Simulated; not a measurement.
All-electron atom: Gd in [Xe] 4f7 5d1 6s2 (the NIST ground configuration). Method: Dirac Kohn-Sham, PBEsol, spin-unpolarised, spherical densities, finite nucleus; open shells fill j = l - 1/2 first; Fermi nuclear charge, rms radius 5.1569 fm; computed with a radial shooting solver on a logarithmic mesh with Libxc functionals.

Unscreened Slater integrals over Kohn-Sham orbitals (cm^-1). Large and small components are both included. Empty in this configuration: 5d5/2.

integral          value
F0(5d3/2,5d3/2)   72147
F2(5d3/2,5d3/2)   35175
F0(5d3/2,6s1/2)   56512
G2(5d3/2,6s1/2)   18625
F0(5d3/2,4f7/2)   96418
F2(5d3/2,4f7/2)   22073
G3(5d3/2,4f7/2)  8610.0
G5(5d3/2,4f7/2)  6419.0
F0(5d3/2,4f5/2)   96559
F2(5d3/2,4f5/2)   21785
G1(5d3/2,4f5/2)   10931
G3(5d3/2,4f5/2)  8358.8
F0(5d3/2,5d5/2)   70817
F2(5d3/2,5d5/2)   34435
G2(5d3/2,5d5/2)   34414
G4(5d3/2,5d5/2)   21989
F0(6s1/2,6s1/2)   49756
F0(6s1/2,4f7/2)   65036
G3(6s1/2,4f7/2)  2144.1
F0(6s1/2,4f5/2)   65086
G3(6s1/2,4f5/2)  2088.5
F0(6s1/2,5d5/2)   55927
G2(6s1/2,5d5/2)   19325
F0(4f7/2,4f7/2)  235230
F2(4f7/2,4f7/2)  109770
F4(4f7/2,4f7/2)   68480
F6(4f7/2,4f7/2)   49158
F0(4f7/2,4f5/2)  236850
F2(4f7/2,4f5/2)  110610
F4(4f7/2,4f5/2)   69022
G2(4f7/2,4f5/2)  110370
G4(4f7/2,4f5/2)   68880
G6(4f7/2,4f5/2)   49452
F0(4f7/2,5d5/2)   93421
F2(4f7/2,5d5/2)   20686
F4(4f7/2,5d5/2)  9847.4
G1(4f7/2,5d5/2)   10372
G3(4f7/2,5d5/2)  7904.2
G5(4f7/2,5d5/2)  5901.3
F0(4f5/2,4f5/2)  238510
F2(4f5/2,4f5/2)  111480
F4(4f5/2,4f5/2)   69582
F0(4f5/2,5d5/2)   93551
F2(4f5/2,5d5/2)   20408
F4(4f5/2,5d5/2)  9653.0
G1(4f5/2,5d5/2)  9961.2
G3(4f5/2,5d5/2)  7660.0
G5(4f5/2,5d5/2)  5734.3
F0(5d5/2,5d5/2)   69552
F2(5d5/2,5d5/2)   33771
F4(5d5/2,5d5/2)   21555

Run time: the run behind this took 0.23 s (wall time) on one thread (processor not recorded).
